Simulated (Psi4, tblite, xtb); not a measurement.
Approach curve of the dimer H3N ··· C5H5N (SMILES N and c1ccncc1), singlet. Monomers: optimised at B3LYP-D3(BJ) (def2-TZVP), held rigid. Orientation: lowest of the rigid-body minima from ten starts at GFN2-xTB. Only R, the distance of the centres of mass, is varied, so the lowest point isn't the relaxed dimer.

Methods: HF/aug-cc-pVDZ, counterpoise-corrected (Psi4); GFN1-xTB (xtb); GFN2-xTB (tblite); SAPT0/jun-cc-pVDZ, frozen core (Psi4).

Interaction energies in kJ/mol:

```tsv
R / Å	HF/aug-cc-pVDZ	GFN1-xTB	GFN2-xTB
3.83	75.64	36.23	28.62
4.02	32.13	6.76	0.55
4.26	6.24	-7.54	-10.90
4.45	-2.52	-10.33	-12.39
4.64	-6.20	-9.98	-11.64
4.87	-7.34	-8.05	-9.93
5.13	-6.84	-5.68	-7.98
5.42	-5.68	-3.69	-6.22
5.96	-3.72	-1.83	-3.96
6.64	-2.21	-0.98	-2.35
7.64	-1.15	-0.47	-1.22
8.98	-0.57	-0.22	-0.61
```

### Question
Predict the corresponding SAPT0/jun-cc-pVDZ column.

### Answer
3.83: 41.08; 4.02: 9.08; 4.26: -8.08; 4.45: -12.68; 4.64: -13.59; 4.87: -12.49; 5.13: -10.34; 5.42: -8.03; 5.96: -4.94; 6.64: -2.82; 7.64: -1.42; 8.98: -0.69 (kJ/mol).
